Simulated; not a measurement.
Computed with an electronic-structure code on PBE0-D4/def2-TZVP structures; ΔE is electronic, products minus reactants. CBS: MP2 limit from def2 TZ/QZ plus the TZ coupled-cluster correction, frozen cores. Double bonds are as drawn, so ΔE can hold a change between cis and trans. DFT in def2-TZVPP. B3LYP here is the variant with VWN-RPA as its local correlation; programs differ in this. For Se outer-core shells are correlated without core-valence functions, which leaves a few kJ/mol of doubt a bond. Scalar relativity is left out up to krypton. Each species was taken in one conformer, which may not be the lowest.

Reaction (redistribution): `[CH3][Al]([NH2])[AlH2]` + `C/N=C/[SeH]` → `[AlH2]/[N]=C\[SeH]` + `[CH3][Al]([CH3])[NH2]`

| level | ΔE (kJ/mol) |
| --- | --- |
| B3LYP-D4 | -165.7 |
| SCS-MP2/def2-TZVPP | -161.5 |

(1) What does CCSD(T)/CBS give? (An estimate is asked.)

Largest T1 diagnostic among the species: 0.013.

Results:

(1) The calculation gave: -157.2 kJ/mol. The listed levels differ from it by -8.5, -4.3 kJ/mol.

CCSD(T)/CBS has its own doubt, a few kJ/mol and more with outer-core shells, so smaller differences from it don't rank the levels.

Wall times of runs on species here (8 to 12 atoms): PBE0-D4/def2-TZVPP single point (4 runs), 2.1 to 4.7 s each; PBE0-D4/def2-TZVP vibrational analysis (3 runs), 1.9 to 3 min each. They ran on 2 to 4 threads of Arm Neoverse V1 or Arm Neoverse V2. The hosts were shared with other jobs. The program was a development build.
